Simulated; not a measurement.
def2 core potentials replace the inner electrons of Sn.

**adamantane-like cage (HSn)3(ethylSn)O6 (charge 0, multiplicity 1)**

All values below come from CAM-B3LYP-D3(BJ)/def2-SVP // B3LYP-D3(BJ)/def2-SVP run with an electronic-structure code.

```yaml
HOMO: -9.28 eV
dipole_moment: 1.75 D
LUMO: -0.68 eV
HOMO–LUMO gap: 8.60 eV
total_energy: -1389.0764 Ha
cost: about 50 core-seconds (a rough figure)
```

```xyz
20

Sn     0.6528     0.1816     0.2991
Sn     0.5208    -2.3279    -2.0425
Sn    -1.8451     0.1476    -2.0652
Sn    -1.8356    -2.1877     0.4371
O      1.6031    -1.1046    -0.9027
O     -0.5829     1.1780    -0.9247
O     -0.5723    -0.9746     1.3823
O     -2.8650    -0.9999    -0.7910
O     -0.6827    -3.2811    -0.7696
O     -0.6902    -1.1271    -3.0763
H      1.4470    -3.3683    -3.0181
H     -2.8358     1.1064    -3.0610
H     -2.8167    -3.1178     1.4690
C      1.8774     1.5151     1.4601
C      1.0591     2.6730     2.0307
H      2.6725     1.8558     0.7798
H      2.3434     0.9001     2.2442
H      1.7095     3.3639     2.5928
H      0.5627     3.2503     1.2358
H      0.2779     2.3170     2.7202
```
